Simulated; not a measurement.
CH9BSi3 (`[SiH3]B1C[SiH]1[SiH3]`). The species carries charge 0 and has multiplicity 1.

```xyz
14

Si    1.459    2.413    0.766
B     0.464    0.897   -0.045
C     0.715   -0.133   -1.091
Si   -0.277   -0.762    0.572
Si   -2.074   -1.968   -0.268
H     2.670    2.823   -0.002
H     0.542    3.586    0.834
H     1.876    2.086    2.158
H     1.695   -0.295   -1.536
H    -0.072   -0.563   -1.716
H     0.417   -1.431    1.709
H    -1.703   -3.377   -0.568
H    -2.519   -1.304   -1.523
H    -3.193   -1.973    0.710
```

Question: Give the diagnostics of a CCSD(T)/def2-TZVPP run (frozen core, the Gaussian-basis code of the program). (Best estimate.)

Answer: The calculation gave: T1 = 0.0149, largest single amplitude 0.020, largest double 0.041, (T) share of the correlation energy 4.2 %, 11 CCSD cycles. The RHF solution is stable towards an unrestricted one. T1 lies under the customary mark of 0.02 for closed shells.
